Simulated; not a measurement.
The numbers below are computed, except where a source is named.
Species: Np34+. Configuration: [Kr] 4d10 4f13.

Level of theory: Dirac Kohn-Sham, exchange-only PBE, spin-unpolarised, spherical densities, finite nucleus; open shells fill j = l - 1/2 first; Fermi nuclear charge, rms radius 5.7436 fm (a radial shooting solver on a logarithmic mesh with Libxc functionals).

Energy parts (hartree):
total: -28289.7293
kinetic: 34889.3628
electron-nucleus: -70791.3725
Hartree: 8054.3599
exchange: -442.0794

Orbitals (lengths in bohr, moments of r in powers of bohr; r(max) is where P^2 peaks):
orbital	occ.	eigenvalue (hartree)	r(max)	small-component weight
1s1/2	2	-4404.155	0.007972	1.30e-01
2s1/2	2	-858.2955	0.04776	3.09e-02
2p1/2	2	-830.3927	0.03396	3.10e-02
2p3/2	4	-681.8050	0.04302	2.61e-02
3s1/2	2	-246.1658	0.1347	1.06e-02
3p1/2	2	-233.2938	0.1245	1.06e-02
3p3/2	4	-198.8121	0.1424	9.18e-03
3d3/2	4	-178.2320	0.1094	9.07e-03
3d5/2	6	-171.2534	0.1141	8.71e-03
4s1/2	2	-90.36534	0.2979	3.99e-03
4p1/2	2	-84.48654	0.2933	3.89e-03
4p3/2	4	-75.11479	0.3269	3.36e-03
4d3/2	4	-65.69332	0.3133	3.17e-03
4d5/2	6	-63.92804	0.3227	3.05e-03
4f5/2	6	-51.62187	0.2704	2.74e-03
4f7/2	7	-51.13419	0.2744	2.68e-03

The highest occupied level is 4f7/2 at -1391.4 eV. The density falls to 0.001 e/bohr^3 at r = 1.08 bohr.

Timing: the run behind this needed 0.1 s of wall time on one thread (processor not recorded).
